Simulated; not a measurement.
A set of 12 reactions (redistribution), with CCSD(T)/CBS values in kJ/mol:

```
                                                                           reaction      ΔE
             `[Cl][AlH][GeH3]` + `C=C[SiH2]N` → `C=[CH][AlH][Cl]` + `N[SiH2][GeH3]`     9.8
          `F[SiH](Cl)S[SiH2]Cl` + `[CH3][SnH3]` → `Cl[SiH2][SnH3]` + `CS[SiH](F)Cl`    76.3
`[OH][AlH][SiH2]O` + `B[CH2][GaH][CH3]` → `[CH3][Al]([OH])[SiH2]O` + `B[CH2][GaH2]`    -6.4
        `[Cl][AlH][GeH3]` + `[Br][GaH][Br]` → `[AlH2][GeH3]` + `[Cl][Ga]([Br])[Br]`    67.5
    `B[O][AlH][BH2]` + `CN([SiH3])[SiH2]F` → `[BH2][AlH][N](C)[SiH3]` + `BO[SiH2]F`    16.2
            `Br[Si]Br` + `O[Si](F)(Cl)O[SiH3]` → `Cl[Si]Br` + `O[Si](F)(Br)O[SiH3]`     6.5
              `[ZnH][O][SiH2]Br` + `FCO[SiH2]F` → `FCO[SiH2]Br` + `F[SiH2][O][ZnH]`     1.5
          `C[CH2][GaH][SeH]` + `C[SiH](N)S` → `C[SiH](S)[SeH]` + `C[CH2][GaH][NH2]`    55.1
                          `S[SiH](Cl)CCl` + `NB(S)Br` → `N[SiH](Cl)CCl` + `SB(S)Br`    40.1
                    `C[CH2][Sn][NH2]` + `BrB(Br)Br` → `C[CH2][Sn][Br]` + `NB(Br)Br`  -169.7
        `C[CH2][GaH][SeH]` + `[NH2][Zn][SH]` → `[NH2][GaH][SeH]` + `C[CH2][Zn][SH]`   -13.1
                          `[SiH3]C=S` + `NB1B[SiH2]1` → `N[SiH2]C=S` + `B1B[SiH2]1`    46.8
```

Program: an electronic-structure code. Geometries: PBE0-D4/def2-TZVP. ΔE: electronic, gas phase. CCSD(T)/CBS adds triple-zeta CCSD(T) − MP2 to the extrapolated MP2 energy (def2 sets, frozen cores). Functionals use def2-TZVPP. B3LYP here is the variant with VWN-RPA as its local correlation; programs differ in this. Elements past krypton have def2 core potentials. For Br, Ga, Ge, Se, Sn outer-core shells are correlated without core-valence functions, which leaves a few kJ/mol of doubt a bond. Scalar relativity is left out up to krypton. Each species was taken in one conformer, which may not be the lowest.

Problem. Give the mean, mean absolute and largest difference (level minus CCSD(T)/CBS, kJ/mol) for: r2SCAN-D4, PBE0-D4, B3LYP-D4, ωB97X-V, ωB97M-V, B2PLYP, PBE, r2SCAN, B3LYP, HF/def2-TZVPP, MP2/def2-TZVPP, SCS-MP2/def2-TZVPP, MP2/CBS(def2), CCSD/CBS(def2). (Estimate.)

Solution. The calculation gave: 
```
             level  mean  mean absolute  largest
         r2SCAN-D4   0.4            3.0      9.4
           PBE0-D4   0.0            4.2     12.9
          B3LYP-D4   0.7            5.1     21.7
           ωB97X-V  -0.5            3.4      8.9
           ωB97M-V   0.0            3.2     -8.0
            B2PLYP   0.3            3.7     14.4
               PBE   0.1            4.3    -15.1
            r2SCAN   0.3            3.3      9.3
             B3LYP   0.1            6.5     21.9
     HF/def2-TZVPP  -0.4           10.2    -37.2
    MP2/def2-TZVPP   0.8            2.8      9.3
SCS-MP2/def2-TZVPP   0.4            2.7      6.4
     MP2/CBS(def2)   0.3            2.2      8.2
    CCSD/CBS(def2)  -0.1            1.5     -6.8
```

The largest T1 diagnostic in the set is 0.015, for `[SiH3]C=S` (customary mark 0.02).

CCSD(T)/CBS is a level of theory with its own doubt, and the functionals carry their triple-zeta basis error, so these figures describe this set and don't rank the functionals.

Wall times of runs on species here (3 to 14 atoms): PBE0-D4/def2-TZVPP single point (46 runs), 0.95 to 7.5 s each on 2 to 4 threads, plus one NVIDIA H100 GPU for 3 of the runs; r2SCAN-D4/def2-TZVPP single point (46 runs), 1.5 to 12 s each on 2 to 4 threads, plus one NVIDIA H100 GPU for 3 of the runs; wB97X-V/def2-TZVPP single point (46 runs), 2.1 to 18 s each on 2 to 4 threads, plus one NVIDIA H100 GPU for 3 of the runs; wB97M-V/def2-TZVPP single point (46 runs), 2.6 to 27 s each on 2 to 4 threads, plus one NVIDIA H100 GPU for 3 of the runs; PBE0-D4/def2-TZVP relaxation (46 runs), 3.8 to 79 s each on 2 to 4 threads, plus one NVIDIA H100 GPU for 4 of the runs; PBE0-D4/def2-TZVP vibrational analysis (34 runs), 12 s to 7.7 min each on 2 to 4 threads, plus one NVIDIA H100 GPU for one of the runs. They ran on various AMD EPYC, Arm Neoverse and Intel Xeon processors (where recorded). Some hosts and some GPUs were shared, so the times are rough. The program was a development build.
